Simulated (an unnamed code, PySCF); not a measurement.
Complex: HF (SMILES F) (first 2 atoms) with C3H6O (SMILES CC(C)=O); geometry from B3LYP-D3(BJ)/def2-TZVP, rigid monomers moved along the line of their centres of mass till H2···O6 is 1.87 Å.
(charge 0, multiplicity 1):
```xyz
12

F      0.5477    -0.2664     0.3699
H     -0.0277    -0.2993     1.1296
C      1.2749     0.0405     3.7949
C     -0.2094    -0.2024     3.8222
C     -0.8735    -0.2736     5.1695
O     -0.8636    -0.3352     2.8023
H      1.4661     1.0702     4.1112
H      1.7814    -0.6090     4.5115
H      1.6768    -0.1060     2.7955
H     -1.9549    -0.2909     5.0597
H     -0.5460    -1.1834     5.6805
H     -0.5673     0.5676     5.7946
```

Counterpoise-corrected where a basis set is named; no monomer relaxation.

Frozen-core correlation.

The values were computed with the unnamed code (Gaussian basis) for Hartree–Fock, density functionals and correlated methods; PySCF for the dispersion terms.

PBE/def2-TZVPPD gives -10.61 kcal/mol for the interaction energy.

**Question.** Where do these levels fall relative to PBE: PBE-D3(BJ)/def2-TZVPPD, r2SCAN/def2-TZVPPD, B3LYP/def2-TZVPPD, wB97M-V/def2-TZVPPD, MP2/aug-cc-pVDZ, CCSD(T)/aug-cc-pVDZ.

**Answer.** PBE-D3(BJ)/def2-TZVPPD -0.69; r2SCAN/def2-TZVPPD -0.57; B3LYP/def2-TZVPPD 0.41; wB97M-V/def2-TZVPPD -0.29; MP2/aug-cc-pVDZ 1.05; CCSD(T)/aug-cc-pVDZ 0.95 kcal/mol. 3 of 6 lie above PBE; the widest gap is to MP2/aug-cc-pVDZ.

The unnamed code is a program for electronic structure.
